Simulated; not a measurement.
Species: Rg. Configuration: [Rn] 5f14 6d10 7s1 (a chosen configuration; the ground configuration is not known).

Calculated with a radial shooting solver on a logarithmic mesh with Libxc functionals: scalar-relativistic Kohn-Sham, r2SCAN, spin-polarised, spherical densities, finite nucleus; open shells are filled with parallel spins first (spin-orbit coupling, left out, can overturn this in heavy ions); meta-GGA in the generalised Kohn-Sham scheme; Fermi nuclear charge, rms radius 6.05 fm (estimated from 0.836 A^(1/3) + 0.57 fm); hard spherical wall at 3 bohr.

Energy parts (hartree):
part                        energy
total                  -45784.8982
kinetic                 60130.8310
electron-nucleus      -121694.9630
Hartree                 16451.0283
exchange-correlation     -671.7945

Orbitals (lengths in bohr, moments of r in powers of bohr; r(90%) holds 90 % of the orbital's charge):
1s up: occ. 1; eigenvalue (hartree) -6895.900; <r> 0.009981; r(90%) 0.0190
1s down: occ. 1; eigenvalue (hartree) -6895.898; <r> 0.009981; r(90%) 0.0190
2s up: occ. 1; eigenvalue (hartree) -1398.323; <r> 0.04189; r(90%) 0.0663
2s down: occ. 1; eigenvalue (hartree) -1398.323; <r> 0.04189; r(90%) 0.0663
2p up: occ. 3; eigenvalue (hartree) -1057.261; <r> 0.04205; r(90%) 0.0692
2p down: occ. 3; eigenvalue (hartree) -1057.260; <r> 0.04205; r(90%) 0.0692
3s up: occ. 1; eigenvalue (hartree) -373.7546; <r> 0.1093; r(90%) 0.161
3s down: occ. 1; eigenvalue (hartree) -373.7538; <r> 0.1093; r(90%) 0.161
3p up: occ. 3; eigenvalue (hartree) -282.4487; <r> 0.1187; r(90%) 0.178
3p down: occ. 3; eigenvalue (hartree) -282.4479; <r> 0.1187; r(90%) 0.178
3d up: occ. 5; eigenvalue (hartree) -225.7534; <r> 0.1095; r(90%) 0.169
3d down: occ. 5; eigenvalue (hartree) -225.7525; <r> 0.1095; r(90%) 0.169
4s up: occ. 1; eigenvalue (hartree) -105.7867; <r> 0.2332; r(90%) 0.333
4s down: occ. 1; eigenvalue (hartree) -105.7849; <r> 0.2332; r(90%) 0.333
4p up: occ. 3; eigenvalue (hartree) -76.18258; <r> 0.2609; r(90%) 0.376
4p down: occ. 3; eigenvalue (hartree) -76.18066; <r> 0.2608; r(90%) 0.376
4d up: occ. 5; eigenvalue (hartree) -54.51276; <r> 0.2696; r(90%) 0.397
4d down: occ. 5; eigenvalue (hartree) -54.51071; <r> 0.2696; r(90%) 0.397
4f up: occ. 7; eigenvalue (hartree) -34.26695; <r> 0.2564; r(90%) 0.390
4f down: occ. 7; eigenvalue (hartree) -34.26514; <r> 0.2564; r(90%) 0.390
5s up: occ. 1; eigenvalue (hartree) -26.47894; <r> 0.4630; r(90%) 0.651
5s down: occ. 1; eigenvalue (hartree) -26.47688; <r> 0.4630; r(90%) 0.651
5p up: occ. 3; eigenvalue (hartree) -16.74038; <r> 0.5340; r(90%) 0.755
5p down: occ. 3; eigenvalue (hartree) -16.73804; <r> 0.5339; r(90%) 0.755
5d up: occ. 5; eigenvalue (hartree) -8.88356; <r> 0.6033; r(90%) 0.869
5d down: occ. 5; eigenvalue (hartree) -8.87984; <r> 0.6033; r(90%) 0.869
5f up: occ. 7; eigenvalue (hartree) -1.67183; <r> 0.7348; r(90%) 1.11
5f down: occ. 7; eigenvalue (hartree) -1.66733; <r> 0.7346; r(90%) 1.11
6s up: occ. 1; eigenvalue (hartree) -4.03101; <r> 0.9615; r(90%) 1.36
6s down: occ. 1; eigenvalue (hartree) -4.02761; <r> 0.9615; r(90%) 1.36
6p up: occ. 3; eigenvalue (hartree) -1.51344; <r> 1.220; r(90%) 1.75
6p down: occ. 3; eigenvalue (hartree) -1.50748; <r> 1.215; r(90%) 1.74
6d up: occ. 5; eigenvalue (hartree) 0.36100; <r> 1.572; r(90%) 2.21
6d down: occ. 5; eigenvalue (hartree) 0.38564; <r> 1.562; r(90%) 2.20
6f up: occ. 0; eigenvalue (hartree) 1.90103; <r> 1.870; r(90%) 2.45
6f down: occ. 0; eigenvalue (hartree) 1.93618; <r> 1.868; r(90%) 2.45
7s up: occ. 1; eigenvalue (hartree) 0.49447; <r> 1.836; r(90%) 2.42
7s down: occ. 0; eigenvalue (hartree) 0.54897; <r> 1.831; r(90%) 2.42
7p up: occ. 0; eigenvalue (hartree) 1.48049; <r> 1.888; r(90%) 2.52
7p down: occ. 0; eigenvalue (hartree) 1.52965; <r> 1.894; r(90%) 2.52
7d up: occ. 0; eigenvalue (hartree) 2.89506; <r> 1.804; r(90%) 2.57
7d down: occ. 0; eigenvalue (hartree) 2.91238; <r> 1.820; r(90%) 2.58

The highest occupied level is 7s up at 13.455 eV. The electron density at the nucleus is 3.695e+07 e/bohr^3 (large components only). The density falls to 0.001 e/bohr^3 at r = 2.89 bohr. Summed over all electrons, <r^2> = 60.70 bohr^2, which gives a Langevin (diamagnetic) susceptibility term of -48.1 x 10^-6 cm^3/mol. The spin density at the nucleus is 3423 e/bohr^3 (1s 14, 2s 5, 3s 3, 4s 1, 5s 5, 6s 22, 7s 3372). Spin moment in Bohr magnetons: 1.

Timing: the calculation behind this took 0.4 s on one thread (processor not recorded).
